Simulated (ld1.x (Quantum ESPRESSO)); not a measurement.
**Zn: excitation energies, all-electron against ultrasoft**

zinc, ultrasoft, made with ld1.x (Quantum ESPRESSO) 7.5 (LDA (PZ), non-relativistic). Core [Ar] 3d10, reference 4s1.5 4p0 (charge +0.5). Waves: 4s (bound): rcut 1.80, rcutus 2.00 bohr; 4s channel at -0.35 Ry: rcut 1.80, rcutus 2.00 bohr; 4p (bound, empty): rcut 2.05, rcutus 2.65 bohr; 4p channel at 0.1 Ry: rcut 2.05, rcutus 2.65 bohr; 4d channel at -0.2 Ry: rc 2.20 bohr. Local part: the d channel. Core correction: none. Augmentation charge: built from norm-conserving waves at rcut, not smoothed further.

Energies are relative to the spin-unpolarised reference configuration 4s1.5 4p0; without spin polarisation the order of configurations can differ from experiment. Spin-polarised rows fill each open shell by Hund’s rule, majority spin first.

Its overlap operator is not positive definite in a basis up to 400 Ry (lowest eigenvalue s -0.76, p -2.21), so the file is unfit for use: the generalised eigenproblem breaks down once the basis is large enough, and its test numbers describe a broken file.

```
     valence configuration  charge  ΔE all-electron (eV)  error AE − PS (meV)
                   4s2 4p0       0                -3.983                 +8.4
                   4s1 4p0      +1                 5.982                  +23
                   4s1 4p1       0                 0.982                  +16
                   4s0 4p2       0                 6.303                 +100
                   4s0 4p1      +1                12.124                 +145
4s1.5 4p0 (spin-polarised)    +0.5                -0.051                  +32
  4s1 4p0 (spin-polarised)      +1                 5.733                 +275
```

The ghost test of this file was not conclusive.

Timing: the run behind this took 1 s of wall time on one thread (processor not recorded).
